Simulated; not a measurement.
Kinetic energies: the exact non-interacting value of the Kohn-Sham orbitals and orbital-free approximations, as 100 (|E| - |E exact|)/|E exact|, negative where the magnitude is too small. Species: Ga3+ [Ar] 3d10; Cl2+ [Ne] 3s2 3p3; Sb [Kr] 4d10 5s2 5p3. All-electron calculation, non-relativistic Kohn-Sham, r2SCAN, spin-polarised, spherical densities, point nucleus; meta-GGA in the generalised Kohn-Sham scheme. Program: a radial shooting solver on a logarithmic mesh with Libxc functionals. Every spin shell is full or empty, so the densities are truly spherical. Functionals are evaluated on that one density, not self-consistently.

functional          Ga3+     Cl2+       Sb
exact (hartree)  1921.51  458.293  6313.61
Thomas-Fermi       -6.25    -7.14    -5.25
von Weizsacker    -51.11   -40.10   -58.70
TF + vW           +42.65   +52.76   +36.05
TF + vW/5          +3.53    +4.84    +3.01
LC94               -0.06    +0.21    +0.08
revAPBEK           +0.27    +0.68    +0.31
Perdew 92          -0.80    -0.47    -0.65
PG1               +18.36   +24.41   +14.98
Ernzerhof          -0.42    +0.13    -0.38

Run times: 3 timed runs behind this needed 0.14 to 0.22 s of wall time each, on one thread (processor not recorded).
